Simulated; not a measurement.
Species: Zr II. Configuration: [Kr] 4d2 4f1 (not the ground configuration).

Calculated with a radial shooting solver on a logarithmic mesh with Libxc functionals: non-relativistic Kohn-Sham, r2SCAN, spin-polarised, spherical densities, point nucleus; open shells are filled with parallel spins first (spin-orbit coupling, left out, can overturn this in heavy ions); meta-GGA in the generalised Kohn-Sham scheme; relativity is left out, which matters for an element this heavy.

Energy parts (eV):
| part | energy |
|---|---|
| total | -96337.009 |
| kinetic | 96290.229 |
| electron-nucleus | -229009.550 |
| Hartree | 39435.217 |
| exchange-correlation | -3052.906 |

Orbitals (lengths in bohr, moments of r in powers of bohr; r(90%) holds 90 % of the orbital's charge):
orbital	occ.	eigenvalue (eV)	<r^2>	<1/r>	r(90%)	<r>
1s down	1	-17471.10	0.001949	39.48	0.0679	0.03815
1s up	1	-17471.08	0.001949	39.48	0.0679	0.03815
2s up	1	-2404.068	0.03291	8.877	0.258	0.1672
2s down	1	-2403.802	0.03290	8.878	0.258	0.1672
2p up	3	-2201.575	0.02519	8.851	0.234	0.1437
2p down	3	-2201.396	0.02519	8.852	0.233	0.1437
3s up	1	-406.7141	0.2517	3.045	0.692	0.4688
3s down	1	-406.6364	0.2517	3.044	0.692	0.4688
3p up	3	-329.9889	0.2532	2.941	0.705	0.4663
3p down	3	-329.8807	0.2532	2.940	0.705	0.4664
3d up	5	-190.9766	0.2462	2.741	0.724	0.4514
3d down	5	-190.7659	0.2461	2.741	0.724	0.4514
4s up	1	-65.0497	1.761	1.076	1.82	1.247
4s down	1	-63.6319	1.740	1.084	1.81	1.239
4p up	3	-44.4704	2.178	0.9617	2.05	1.380
4p down	3	-42.8109	2.135	0.9728	2.02	1.366
4d up	2	-14.4991	4.665	0.6666	3.11	1.978
4f up	1	-2.4494	80.57	0.1360	12.4	8.468

The highest occupied level is 4f up at -2.449 eV. Summed over all electrons, <r^2> = 111.0 bohr^2, which gives a Langevin (diamagnetic) susceptibility term of -87.9 x 10^-6 cm^3/mol. Virial ratio -V/T = 2.00049. The electron density at the nucleus is 4.45e+04 e/bohr^3. The density falls to 0.001 e/bohr^3 at r = 3.73 bohr. The spin density at the nucleus is -1.131 e/bohr^3 (1s 0.015, 2s -0.267, 3s 0.204, 4s -1.083).

Empty levels of this run are not shown, since the potential may be unsettled where no density lies.

Cost: the calculation behind this took 0.49 s of wall time on one thread (processor not recorded).
